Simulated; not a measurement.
The numbers below are computed, except where a source is named.
Problem. Coulomb parameter of the 5f shell of the protactinium ion Pa2+ in the model configuration [Rn] 5f1 6d2, as a second difference U = [E(n + 0.5) + E(n - 0.5) - 2 E(n)] / (0.5)^2 with all orbitals relaxed. "Bare": the charge of the atom changes with n. "Screened": the 6d shell takes up the change at fixed total charge, which measures U(5f,5f) + U(6d,6d) - 2 U(5f,6d). Level of theory: scalar-relativistic Kohn-Sham, SCAN, spin-unpolarised, spherical densities, finite nucleus; meta-GGA in the generalised Kohn-Sham scheme; Fermi nuclear charge, rms radius 5.6995 fm (a radial shooting solver on a logarithmic mesh with Libxc functionals). Estimate both.

Solution. U(bare) = 12.091 eV, U(screened by 6d) = 2.057 eV, against the Slater integral F0(5f,5f) = 17.060 eV with frozen orbitals.

Cost: 5 timed runs behind this took 0.17 to 0.18 s of wall time each (median 0.17 s), on one thread (processor not recorded).
